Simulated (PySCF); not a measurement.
C4H10BN, SMILES C/C=N/B(C)C. Heavy atoms are numbered as in [CH3:1]/[CH:2]=[N:3]/[B:4]([CH3:5])[CH3:6]. Hydrogens are named by the atom that carries them.

Geometry optimised at B3LYP-D3(BJ)/def2-SVP. The structure was generated by enumeration; whether it is a known compound was not checked. The values are those of a single conformer.

The numbers are results of PySCF with CAM-B3LYP/def2-TZVP, not measurements.

ESP charges are fitted to the potential on shells at 1.4 to 2.0 van der Waals radii. Atomic charges (e), one atom of each kind:

```
atom      meta-Löwdin  ESP fit  Löwdin    IAO
--------  -----------  -------  ------  -----
C1 (CH3)        -0.35    -0.48   -0.29  -0.43
C2 (CH)          0.08     0.43   -0.20   0.07
N3              -0.17    -0.60    0.34  -0.22
B4               0.17     0.82   -0.70   0.27
C5 (CH3)        -0.45    -0.85   -0.26  -0.56
H on C1          0.13     0.13    0.13   0.15
H on C2          0.10     0.01    0.13   0.12
H on C5          0.12     0.18    0.14   0.15
```

Computed Mayer and Wiberg (Löwdin basis) orders of the bonds:
| bond | Mayer | Wiberg |
|---|---|---|
| C1–C2 | 0.95 | 1.31 |
| C2–N3 | 1.98 | 2.15 |
| N3–B4 | 1.50 | 1.70 |
| B4–C5 | 1.00 | 1.26 |
| B4–C6 | 1.00 | 1.26 |
